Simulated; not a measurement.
All-electron atom: Ta11+ in [Kr] 4d10 4f13 5s1.5 5p1.5 (fractional occupations, a model configuration). Method: scalar-relativistic Kohn-Sham, PBE, spin-unpolarised, spherical densities, point nucleus; computed with a radial shooting solver on a logarithmic mesh with Libxc functionals.

Local quantities along the radius. ELF = 1/(1 + alpha^2) is the electron localisation function; alpha = (tau - tau_W)/tau_unif compares the Pauli kinetic energy density with that of the uniform gas. tau is taken from the large components.

```
   r/bohr * ELF (the largest magnitude, 0.999, reaches the edge; | marks zero)
0.0009054 |                                                      *
 0.001037 |                                                      *
 0.001188 |                                                      *
 0.001362 |                                                      *
 0.001547 |                                                      *
 0.001773 |                                                      *
 0.002031 |                                                      *
 0.002327 |                                                      *
 0.002666 |                                                      *
 0.003055 |                                                      *
   0.0035 |                                                      *
 0.004009 |                                                      *
 0.004593 |                                                      *
 0.005263 |                                                      *
 0.005981 |                                                      *
 0.006853 |                                                      *
 0.007851 |                                                     *
 0.008995 |                                                     *
  0.01031 |                                                    *
  0.01181 |                                                  *
  0.01353 |                                               *
   0.0155 |                                          *
  0.01775 |                                  *
  0.02034 |                          *
   0.0233 |                    *
  0.02649 |                 *
  0.03035 |                  *
  0.03477 |                       *
  0.03983 |                              *
  0.04563 |                                    *
  0.05228 |                                       *
   0.0599 |                                        *
  0.06862 |                                    *
  0.07862 |                             *
  0.09007 |                     *
   0.1024 |                  *
   0.1173 |                     *
   0.1344 |                             *
    0.154 |                                    *
   0.1764 |                                       *
   0.2021 |                                    *
   0.2315 |                          *
   0.2652 |                *
   0.3039 |              *
   0.3482 |                       *
   0.3989 |                                 *
   0.4533 |                                      *
   0.5194 |                                      *
    0.595 |                                 *
   0.6817 |                          *
    0.781 |                   *
   0.8948 |               *
    1.025 |             *
    1.175 |             *
    1.346 |           *
    1.542 |       *
    1.752 |   *
    2.007 |*
      2.3 *
    2.635 *
    3.019 *
```

On this mesh the ELF has minima near r = 0.026, 0.10, 0.30 bohr, which separate the shells, and maxima near 0.060 (0.74), 0.18 (0.72), 0.45 (0.71).

Cost: the calculation behind this took 0.19 s of wall time on one thread of Arm Neoverse N1. The host was shared with other jobs, which can slow a run.
